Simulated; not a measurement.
Ideal-gas functions of `SB1N=CO1` at 800 K and 1 bar, from a frequency run at PBE0-D4/def2-TZVP.

Molar mass 86.91 g/mol, point group Cs (symmetry number 1), electronic degeneracy 1, moments of inertia 36.79, 178.029, 214.819 u Å². Harmonic wavenumbers (cm⁻¹, unscaled): 127, 258, 396, 478, 607, 721, 843, 957, 993, 1116, 1244, 1341, 1629, 2713, 3150.

Use S(trans) = R[1.5 ln M + 2.5 ln T − 1.1517]; rotational temperatures θ = 24.2544 K / I; S(rot) = R[ln(√π/σ · √(T³/θAθBθC)) + 1.5]; for each mode x = 1.438777 ν̃/T, S = R[x/(eˣ − 1) − ln(1 − e⁻ˣ)] and H = RT x/(eˣ − 1); 1 cm⁻¹ = 0.0119627 kJ/mol; R = 8.31446 J/(mol·K).

Task: By hand: the entropy, in J/(mol·K).

Result: Translation 185.1. Rotation: θ = 0.6593, 0.1362, 0.1129 K, giving 119.7. Vibration, mode by mode: 20.61, 14.77, 11.31, 9.82, 7.99, 6.71, 5.61, 4.76, 4.52, 3.79, 3.16, 2.76, 1.83, 0.37, 0.19, in all 98.2. Electronic 0.0. Sum 403.0 J/(mol·K).

Task: By hand: H − E and G − E in kJ/mol, counted from the electronic energy.

Result: Zero-point energy ½ × 16573 × 0.0119627 = 99.1; thermal vibration 41.5; translation, rotation and pV give 4 RT = 26.6. H − E = 167.2 kJ/mol, and G − E = 167.2 − 800 × 403.0/1000 = -155.2 kJ/mol.

Vibration gives 24 % of the entropy, 20.6 J/(mol·K) of it from the mode under 150 cm⁻¹: soft modes count most, and the harmonic formula is weakest for them. The sum counts one conformer and one mirror image; others add a mixing term.

Wall times of runs on this molecule (7 atoms): PBE0-D4/def2-TZVP relaxation, 35 s; PBE0-D4/def2-TZVP vibrational analysis, 1.8 min. They ran on 2 threads of Arm Neoverse V1. The hosts were shared, and the program was a development build.
